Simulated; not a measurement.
All-electron atom: Cn in [Rn] 5f14 6d10 7s2 (a chosen configuration; the ground configuration is not known).

Calculated with a radial shooting solver on a logarithmic mesh with Libxc functionals: scalar-relativistic Kohn-Sham, r2SCAN, spin-polarised, spherical densities, finite nucleus; meta-GGA in the generalised Kohn-Sham scheme; Fermi nuclear charge, rms radius 6.07 fm (estimated from 0.836 A^(1/3) + 0.57 fm).

Energy parts (hartree):
total: -46915.1857
kinetic: 62086.9283
electron-nucleus: -125042.0253
Hartree: 16722.0015
exchange-correlation: -682.0902

Orbitals (lengths in bohr, moments of r in powers of bohr; r(max) is where P^2 peaks; r(90%) holds 90 % of the orbital's charge):
\begin{tabular}{lrrrrr}
orbital & occ. & eigenvalue (hartree) & <r^4> & r(90%) & r(max) \\ \hline
1s & 2 & -7068.276 & 6.225e-08 & 0.0187 & 0.005268 \\
2s & 2 & -1440.363 & 7.571e-06 & 0.0652 & 0.03428 \\
2p & 6 & -1082.117 & 9.221e-06 & 0.0685 & 0.03184 \\
3s & 2 & -386.5167 & 0.0002696 & 0.159 & 0.09929 \\
3p & 6 & -290.7513 & 0.0004016 & 0.176 & 0.1079 \\
3d & 10 & -232.4280 & 0.0003253 & 0.167 & 0.08954 \\
4s & 2 & -110.5204 & 0.005029 & 0.328 & 0.2203 \\
4p & 6 & -79.48582 & 0.008178 & 0.371 & 0.2465 \\
4d & 10 & -57.20275 & 0.009992 & 0.391 & 0.2494 \\
4f & 14 & -36.54296 & 0.009117 & 0.384 & 0.2105 \\
5s & 2 & -28.51853 & 0.07384 & 0.639 & 0.4402 \\
5p & 6 & -18.27747 & 0.1343 & 0.742 & 0.5037 \\
5d & 10 & -10.15763 & 0.2305 & 0.852 & 0.5536 \\
5f & 14 & -2.70565 & 0.5765 & 1.07 & 0.6118 \\
6s & 2 & -5.05085 & 1.314 & 1.31 & 0.8739 \\
6p & 6 & -2.30013 & 3.459 & 1.67 & 1.062 \\
6d & 10 & -0.30894 & 23.51 & 2.67 & 1.389 \\
7s & 2 & -0.35328 & 72.06 & 3.58 & 2.070 \\
\end{tabular}

The highest occupied level is 6d at -8.407 eV. Summed over all electrons, <r^2> = 77.53 bohr^2, which gives a Langevin (diamagnetic) susceptibility term of -61.4 x 10^-6 cm^3/mol. The density falls to 0.001 e/bohr^3 at r = 4.27 bohr. The electron density at the nucleus is 4.052e+07 e/bohr^3 (large components only).

Time and hardware: the run behind this needed 0.41 s on one thread (processor not recorded).
